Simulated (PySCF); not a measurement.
Geometry:
| atom | x (Å) | y (Å) | z (Å) |
| --- | --- | --- | --- |
| Ru1 | -0.238 | 0.398 | -0.984 |
| C2 | 0.292 | -0.638 | 0.964 |
| C3 | 1.307 | -1.718 | 1.153 |
| C4 | 0.514 | 0.776 | 1.128 |
| C5 | -0.722 | 1.447 | 0.962 |
| C6 | -1.731 | 0.464 | 0.694 |
| C7 | -1.100 | -0.813 | 0.713 |
| H8 | 1.042 | -2.616 | 0.579 |
| H9 | 1.374 | -2.001 | 2.216 |
| H10 | 2.305 | -1.388 | 0.832 |
| H11 | 1.474 | 1.240 | 1.354 |
| H12 | -0.880 | 2.522 | 1.035 |
| H13 | -2.791 | 0.656 | 0.544 |
| H14 | -1.594 | -1.769 | 0.547 |
| C15 | 1.318 | 0.122 | -1.949 |
| O16 | 2.296 | -0.073 | -2.520 |
| C17 | -0.839 | 1.639 | -2.223 |
| O18 | -1.227 | 2.410 | -2.980 |
| H19 | -0.862 | -0.666 | -1.982 |

Geometry: PBE0-D3(BJ)/def2-SVP; GIAO shifts from PySCF 2.14, gas phase, scalar relativity only through the core potential, averaged over equivalent atoms.

At KT2/pcSseg-1 (def2-TZVP on Ru) (250 basis functions, 4.6 min wall time on 1 thread of an Intel Xeon, shared host):
| atoms | δ (ppm) |
| --- | --- |
| C15/C17 | 199.5 |
| C2 | 97.0 |
| C4/C7 | 87.1 |
| C5/C6 | 79.4 |
| C3 | 16.1 |
| H11/H14 | 5.32 |
| H12/H13 | 4.77 |
| H8/H9/H10 | 1.99 |
| H19 | -6.12 |
| O16/O18 | 383.9 |

Chemical shifts δ = σref − σ; 13C (σ = 183.22 ppm) and 1H (σ = 31.18 ppm) against TMS; 17O (σ = 330.66 ppm) vs H2O, all at this level.

Task: Estimate the result of repeating the calculation with PBE0/pcSseg-1 (def2-TZVP on Ru).

Result: 
```
    atoms  δ at PBE0/pcSseg-1 (def2-TZVP on Ru)  change
  C15/C17                                 224.5   +25.0
       C2                                 101.8    +4.8
    C4/C7                                  94.3    +7.2
    C5/C6                                  85.4    +6.0
       C3                                  15.6    -0.5
  H11/H14                                  5.39   +0.07
  H12/H13                                  4.82   +0.05
H8/H9/H10                                  1.95   -0.04
      H19                                 -6.92   -0.80
  O16/O18                                 405.3   +21.4
```

Shifts are taken against calculated references (same method and geometry level): TMS for 13C (184.41 ppm) and 1H (31.27 ppm); 17O (334.56 ppm) vs H2O.

The largest change is at C15/C17 (carbon bonded to O, Ru). Cost: 250 basis functions, 4.2 min wall time on 1 thread of an Intel Xeon, shared host. The order of the carbon signals is the same at both levels.

Ru is described by an effective core potential, so it has no shielding of its own here; spin–orbit effects on the atoms bonded to it, which can be large, are absent, and the values of these neighbours are rough. Unscaled 17O shifts of doubly bonded oxygen tend to come out too high, by tens of ppm or more. Experimental scales use liquid or dissolved standards, which lie at an offset from isolated H2O (liquid H2O: subtract about 36 ppm).
